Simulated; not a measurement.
Consider the redistribution: `[CH3][GeH]([F])[F]` + `C=CC[O][AlH2]` → `C=C[CH2][GeH]([F])[F]` + `C[O][AlH2]`.

Gas-phase electronic energies from the program, PBE0-D4/def2-TZVP geometries. CCSD(T)/CBS is the MP2 limit (def2-TZVPP, def2-QZVPP) plus CCSD(T) − MP2 in def2-TZVPP, frozen cores. DFT in def2-TZVPP. For Ge outer-core shells are correlated without core-valence functions, which leaves a few kJ/mol of doubt a bond. Scalar relativity is left out up to krypton. Each species was taken in one conformer, which may not be the lowest.

| species | ωB97M-V energy (Eh) |
| --- | --- |
| `[CH3][GeH]([F])[F]` | -2317.20771 |
| `C=CC[O][AlH2]` | -436.16452 |
| `C=C[CH2][GeH]([F])[F]` | -2394.59327 |
| `C[O][AlH2]` | -358.77324 |

Task: Work out ΔE.

Result: ΔE = (-2394.59327) + (-358.77324) − (-2317.20771) − (-436.16452) = 0.00572 Eh = +15.0 kJ/mol. CCSD(T)/CBS gives +13.9 kJ/mol.

Largest T1 diagnostic among the species: 0.013.

Wall-clock times of runs on species here: PBE0-D4/def2-TZVP vibrational analysis (3 runs), 27 s to 2.4 min each. They ran on 2 to 4 threads of Arm Neoverse V2 (where recorded), plus one NVIDIA H100 GPU for one of the runs. Some shared hosts and GPUs; development build.
